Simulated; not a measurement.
A nudged elastic band was laid between two geometries of CH₈OSSi₂ (13 atoms, charge 0, multiplicity 1).

Level of theory: RKS PBE0-D4/def2-SVP.

```yaml
movable_images: 5
climbing_image: yes
spring: 5.0 eV/Å²
optimiser: quadratic models (default)
start_path: through a guess of the saddle point
force_threshold: 0.05 eV/Å
iteration_limit: 60
end_points: relaxed
```

Initial state:

```xyz
13
Properties=species:S:1:pos:R:3
Si -2.211 0.168 -0.480
O -0.686 -0.026 0.179
C 0.460 -0.258 -0.618
Si 1.933 -0.421 0.567
S 1.917 1.317 1.822
H -2.601 -1.051 -1.255
H -2.236 1.347 -1.402
H -3.136 0.380 0.665
H 0.640 0.576 -1.323
H 0.353 -1.180 -1.224
H 3.225 -0.437 -0.182
H 1.795 -1.692 1.339
H 0.568 1.245 1.926
```

Final state:

```xyz
13
Properties=species:S:1:pos:R:3
Si -2.068 0.185 -0.282
O -0.423 0.121 0.042
C 0.534 -0.214 -0.967
Si 2.304 -0.748 -0.306
S 2.030 1.053 1.391
H -2.552 -1.148 -0.753
H -2.361 1.208 -1.332
H -2.721 0.559 1.004
H 0.608 0.616 -1.694
H 0.193 -1.102 -1.539
H 2.102 0.275 2.492
H 1.704 -1.692 0.747
H 0.671 0.852 1.211
```

Question: Which bonds break or form, and what moves?

Answer: Bonds broken: Si4–H11. Bonds formed: S5–H11.

Question: What energy profile does the band end with?

Answer: It converged. The highest image is number 3 of 0 to 6, 64.1 kcal/mol above the first end and 15.2 kcal/mol above the last; the last end lies 48.9 kcal/mol above the first. Neighbouring images differ by up to 2.7 eV, so the band resolves the path poorly. A vibrational analysis at the climbing image gives one clearly imaginary mode, 668i cm⁻¹: a first-order saddle point. The orbitals stay closed-shell, which can raise the energy where a bond breaks towards radicals; this wasn't checked here.

```csv
image,path coordinate (Å),energy (kcal/mol),Si4–H11 (Å),S5–H11 (Å)
0,0.00,0.0,1.49,2.97
1,1.41,1.8,1.49,2.95
2,2.81,2.4,1.49,2.96
3,4.22,64.1,1.73,1.56
4,5.71,52.5,2.99,1.35
5,7.20,50.4,3.01,1.35
6,8.70,48.9,2.99,1.35
```

Question: What is the geometry of the highest image?

Answer: 
```xyz
13
Properties=species:S:1:pos:R:3
Si -2.305 0.158 -0.623
O -0.806 -0.137 0.043
C 0.335 -0.407 -0.730
Si 1.892 -0.806 0.313
S 1.777 1.373 1.537
H -2.781 -1.027 -1.406
H -2.254 1.336 -1.546
H -3.229 0.431 0.510
H 0.578 0.435 -1.412
H 0.183 -1.287 -1.392
H 2.811 0.618 0.641
H 1.370 -1.631 1.466
H 2.450 0.910 2.613
```

The band took 25 iterations and roughly 28 core-minutes.

Run time: 14 min on 2 threads of Arm Neoverse N1, on a shared host, peak memory 0.33 GiB.
